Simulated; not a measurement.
Born–Oppenheimer molecular dynamics of Cl2FGeH (5 atoms, charge 0, multiplicity 1). It starts from a relaxed structure.

Computed with RKS PBE/def2-SVP.

```yaml
ensemble: NVT, Langevin thermostat
time_step: 0.5 fs
steps_asked: 250
set_temperature: 2000 K
friction: 0.02 /fs
seed: 935689
```

Frames 2.5 fs apart, positions in Å.

Velocities at 30 fs (Å/ps):

```
Ge 7.33 -2.93 6.04
H -37.56 17.60 99.76
Cl -3.85 6.03 -4.14
Cl 0.22 -3.01 -5.36
F 6.75 8.26 13.73
```

```xyz
5
Properties=species:S:1:pos:R:3 time_fs=30 energy_less_start_eV=0.767 T=2282
Ge 0.250 0.056 0.179
H 0.181 0.542 1.651
Cl 2.176 0.107 -0.770
Cl -1.094 1.456 -0.808
F -1.032 -1.123 -0.275
5
Properties=species:S:1:pos:R:3 time_fs=32.5 energy_less_start_eV=1.056 T=1253
Ge 0.267 0.049 0.190
H 0.135 0.555 1.852
Cl 2.167 0.121 -0.774
Cl -1.093 1.450 -0.817
F -1.017 -1.097 -0.239
5
Properties=species:S:1:pos:R:3 time_fs=35 energy_less_start_eV=1.199 T=1198
Ge 0.278 0.042 0.199
H 0.119 0.506 1.917
Cl 2.163 0.137 -0.770
Cl -1.091 1.444 -0.821
F -1.002 -1.072 -0.200
5
Properties=species:S:1:pos:R:3 time_fs=37.5 energy_less_start_eV=0.967 T=1680
Ge 0.287 0.035 0.211
H 0.119 0.403 1.800
Cl 2.160 0.155 -0.766
Cl -1.092 1.440 -0.825
F -0.990 -1.056 -0.160
5
Properties=species:S:1:pos:R:3 time_fs=40 energy_less_start_eV=0.977 T=1360
Ge 0.293 0.032 0.227
H 0.193 0.275 1.654
Cl 2.154 0.169 -0.769
Cl -1.098 1.446 -0.833
F -0.986 -1.046 -0.113
5
Properties=species:S:1:pos:R:3 time_fs=42.5 energy_less_start_eV=0.986 T=1111
Ge 0.299 0.029 0.243
H 0.287 0.165 1.671
Cl 2.150 0.174 -0.776
Cl -1.099 1.454 -0.841
F -0.982 -1.044 -0.070
5
Properties=species:S:1:pos:R:3 time_fs=45 energy_less_start_eV=0.871 T=968
Ge 0.305 0.027 0.256
H 0.358 0.073 1.817
Cl 2.145 0.171 -0.781
Cl -1.095 1.456 -0.844
F -0.981 -1.047 -0.032
5
Properties=species:S:1:pos:R:3 time_fs=47.5 energy_less_start_eV=1.006 T=649
Ge 0.309 0.029 0.270
H 0.419 0.036 1.951
Cl 2.136 0.166 -0.784
Cl -1.092 1.452 -0.847
F -0.979 -1.047 0.003
5
Properties=species:S:1:pos:R:3 time_fs=50 energy_less_start_eV=1.039 T=1037
Ge 0.312 0.036 0.285
H 0.505 0.050 1.999
Cl 2.124 0.160 -0.794
Cl -1.088 1.446 -0.843
F -0.977 -1.052 0.027
5
Properties=species:S:1:pos:R:3 time_fs=52.5 energy_less_start_eV=0.782 T=1753
Ge 0.311 0.052 0.304
H 0.590 0.090 1.897
Cl 2.114 0.150 -0.804
Cl -1.086 1.437 -0.842
F -0.971 -1.074 0.047
5
Properties=species:S:1:pos:R:3 time_fs=55 energy_less_start_eV=0.735 T=1745
Ge 0.310 0.070 0.321
H 0.660 0.179 1.725
Cl 2.107 0.142 -0.815
Cl -1.087 1.425 -0.843
F -0.966 -1.108 0.077
5
Properties=species:S:1:pos:R:3 time_fs=57.5 energy_less_start_eV=0.744 T=1997
Ge 0.311 0.090 0.333
H 0.717 0.313 1.685
Cl 2.098 0.142 -0.820
Cl -1.087 1.410 -0.838
F -0.961 -1.143 0.110
```

Of the whole run (125 fs, mean temperature of the second half 2592 K): The mean temperature of the second half is 30 % above the set value. A run of 0.12 ps of so small a system gives no equilibrium averages.

The run took 4.6 min on 2 threads of Arm Neoverse V1 (shared host), peak memory 0.14 GiB.
